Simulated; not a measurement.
Steps of a relaxation of C₂H₅BO, SMILES `OC1BC1` with RKS PBE-D4/def2-SVP.

```sh
$ dft run in.yaml --threads 2 --pin off --events-out ev --progress --plain --max-ram 4352MiB
```

```yaml
crystal:
  periodic: [false, false, false]
  atoms:
    - {symbol: O, position_ang: [-0.393000, 0.659900, -1.388400]}
    - {symbol: C, position_ang: [0.036700, 0.592300, -0.094100]}
    - {symbol: B, position_ang: [1.079800, -0.594900, 0.043600]}
    - {symbol: C, position_ang: [-0.333400, -0.605400, 0.604200]}
    - {symbol: H, position_ang: [-1.256900, 1.254600, -1.348600]}
    - {symbol: H, position_ang: [0.240700, 1.537900, 0.484800]}
    - {symbol: H, position_ang: [2.202900, -1.078900, -0.106500]}
    - {symbol: H, position_ang: [-1.026000, -1.290600, 0.032400]}
    - {symbol: H, position_ang: [-0.462300, -0.521100, 1.755400]}
basis:
  gaussian: {orbitals: def2-SVP}
hamiltonian: {xc: pbe, dispersion: d4}
relax: {f_tol: 0.03, max_steps: 200}
```

Positions (Å) and forces (eV/Å) along the path, 12 of 12 steps:

```xyz
9
step=1 energy=-4866.1936 eV
O    -0.393    0.660   -1.388   -2.941    2.644   -1.499
C     0.037    0.592   -0.094    2.655    1.453   -0.172
B     1.080   -0.595    0.044    0.713    0.425    0.298
C    -0.333   -0.605    0.604   -1.396   -2.638    2.965
H    -1.257    1.255   -1.349    1.892   -1.611   -0.450
H     0.241    1.538    0.485   -0.307   -0.306   -0.328
H     2.203   -1.079   -0.106   -0.667    0.171   -0.050
H    -1.026   -1.291    0.032    0.133    0.351    0.700
H    -0.462   -0.521    1.755   -0.082   -0.487   -1.464
9
step=2 energy=-4866.6318 eV
O    -0.374    0.750   -1.421   -1.557    1.092   -0.340
C     0.093    0.615   -0.112    1.042    0.550   -0.220
B     1.098   -0.583    0.070   -0.018    0.347   -0.107
C    -0.329   -0.612    0.622   -0.568   -1.216    1.156
H    -1.293    1.180   -1.363    1.343   -0.742   -0.125
H     0.237    1.549    0.484   -0.075   -0.107   -0.128
H     2.179   -1.096   -0.114   -0.161    0.046    0.007
H    -1.049   -1.269    0.082    0.099    0.058    0.267
H    -0.475   -0.579    1.735   -0.105   -0.028   -0.510
9
step=3 energy=-4866.7428 eV
O    -0.372    0.807   -1.440    0.013    0.140    0.066
C     0.120    0.618   -0.129   -0.038    0.015   -0.321
B     1.096   -0.575    0.066   -0.180    0.166    0.062
C    -0.331   -0.637    0.640    0.109   -0.155    0.056
H    -1.276    1.175   -1.360    0.077   -0.090    0.030
H     0.241    1.544    0.474    0.021   -0.047    0.065
H     2.166   -1.085   -0.128    0.065   -0.078   -0.053
H    -1.043   -1.318    0.137   -0.005   -0.040   -0.059
H    -0.514   -0.576    1.724   -0.062    0.089    0.153
9
step=4 energy=-4866.7567 eV
O    -0.325    0.878   -1.441   -0.007   -0.075    0.103
C     0.120    0.620   -0.134    0.363    0.090    0.034
B     1.102   -0.554    0.070    0.185   -0.051    0.059
C    -0.316   -0.640    0.656   -0.227    0.094    0.160
H    -1.271    1.093   -1.360   -0.201    0.099   -0.097
H     0.221    1.504    0.537    0.004    0.021   -0.061
H     2.138   -1.119   -0.215   -0.184    0.078    0.017
H    -0.991   -1.353    0.148    0.006   -0.171    0.021
H    -0.588   -0.475    1.721    0.062   -0.085   -0.234
9
step=5 energy=-4866.7672 eV
O    -0.342    0.866   -1.443   -0.141    0.072    0.102
C     0.129    0.624   -0.140   -0.014   -0.069   -0.122
B     1.102   -0.553    0.081    0.096   -0.044   -0.017
C    -0.323   -0.637    0.652   -0.034    0.056    0.171
H    -1.281    1.132   -1.351    0.138   -0.015   -0.057
H     0.237    1.518    0.516   -0.027   -0.039    0.007
H     2.131   -1.122   -0.199   -0.078    0.032    0.008
H    -0.971   -1.387    0.152    0.057    0.035    0.005
H    -0.593   -0.487    1.715    0.003   -0.027   -0.098
9
step=6 energy=-4866.7707 eV
O    -0.340    0.876   -1.445   -0.057    0.012    0.097
C     0.129    0.621   -0.145   -0.045   -0.055   -0.099
B     1.104   -0.551    0.085    0.034   -0.002   -0.014
C    -0.321   -0.636    0.659    0.015    0.027    0.058
H    -1.277    1.143   -1.356    0.067    0.009   -0.031
H     0.226    1.509    0.520    0.002   -0.018    0.008
H     2.121   -1.129   -0.211   -0.033    0.011    0.004
H    -0.949   -1.405    0.163    0.038    0.018   -0.005
H    -0.605   -0.474    1.713   -0.023   -0.003   -0.017
9
step=7 energy=-4866.7747 eV
O    -0.343    0.887   -1.449    0.006   -0.047    0.050
C     0.126    0.612   -0.156   -0.029   -0.036   -0.071
B     1.109   -0.544    0.095   -0.050    0.046   -0.030
C    -0.314   -0.637    0.674    0.036    0.005   -0.012
H    -1.270    1.182   -1.362    0.017    0.025    0.013
H     0.217    1.490    0.522    0.008    0.001    0.017
H     2.101   -1.142   -0.235    0.018   -0.013    0.014
H    -0.895   -1.449    0.186    0.024    0.032    0.008
H    -0.643   -0.444    1.707   -0.030   -0.014    0.012
9
step=8 energy=-4866.7768 eV
O    -0.359    0.877   -1.455   -0.063   -0.003    0.011
C     0.122    0.600   -0.170   -0.063   -0.005   -0.005
B     1.111   -0.541    0.098   -0.055    0.047    0.001
C    -0.307   -0.639    0.684    0.027   -0.021   -0.076
H    -1.263    1.238   -1.359    0.083   -0.026    0.016
H     0.210    1.477    0.511    0.035    0.011    0.005
H     2.097   -1.148   -0.232    0.046   -0.030   -0.001
H    -0.859   -1.475    0.201    0.017    0.025    0.011
H    -0.663   -0.436    1.705   -0.028    0.002    0.037
9
step=9 energy=-4866.7530 eV rejected
O    -0.400    0.861   -1.455    0.010    0.156    0.021
C     0.103    0.604   -0.179    0.328   -0.391   -0.193
B     1.123   -0.509    0.089   -0.165   -0.350    0.082
C    -0.298   -0.642    0.666   -0.107    0.390    0.448
H    -1.281    1.251   -1.312   -0.163    0.074   -0.132
H     0.274    1.478    0.484   -0.193    0.143    0.103
H     2.092   -1.169   -0.171    0.174    0.089   -0.096
H    -0.834   -1.481    0.178    0.017   -0.018   -0.090
H    -0.689   -0.441    1.683    0.099   -0.092   -0.144
9
step=10 energy=-4866.7779 eV
O    -0.374    0.869   -1.457   -0.052    0.030    0.001
C     0.116    0.596   -0.175   -0.006   -0.030    0.004
B     1.112   -0.539    0.096    0.000   -0.017    0.003
C    -0.307   -0.639    0.683    0.004    0.047    0.019
H    -1.264    1.258   -1.349    0.043   -0.022   -0.006
H     0.225    1.476    0.500    0.001   -0.006   -0.002
H     2.103   -1.148   -0.217    0.008    0.005    0.000
H    -0.850   -1.478    0.198    0.002    0.006   -0.010
H    -0.672   -0.440    1.704    0.000   -0.013   -0.008
9
step=11 energy=-4866.7782 eV
O    -0.385    0.868   -1.456   -0.001    0.000   -0.008
C     0.115    0.591   -0.179    0.009    0.077   -0.036
B     1.113   -0.541    0.096    0.013   -0.031   -0.012
C    -0.307   -0.634    0.680   -0.031   -0.028    0.068
H    -1.272    1.258   -1.338   -0.001   -0.003   -0.002
H     0.238    1.472    0.493    0.008   -0.003   -0.002
H     2.111   -1.148   -0.203    0.002    0.009    0.004
H    -0.848   -1.470    0.188    0.002   -0.008   -0.010
H    -0.677   -0.442    1.701    0.000   -0.014   -0.001
9
step=12 energy=-4866.7785 eV
O    -0.388    0.868   -1.457    0.007   -0.007    0.010
C     0.115    0.592   -0.180    0.005    0.022   -0.012
B     1.111   -0.542    0.095    0.009   -0.023   -0.008
C    -0.309   -0.633    0.682    0.000    0.003    0.022
H    -1.275    1.257   -1.338   -0.012    0.003   -0.002
H     0.247    1.475    0.489   -0.003   -0.003    0.002
H     2.114   -1.145   -0.197   -0.003    0.007    0.003
H    -0.849   -1.467    0.185    0.000   -0.006   -0.011
H    -0.676   -0.450    1.705   -0.002    0.004   -0.004
```

Hardware: 2 threads of an Arm Neoverse V1 on a shared host. Wall time 16 s, peak host memory 0.12 GiB.
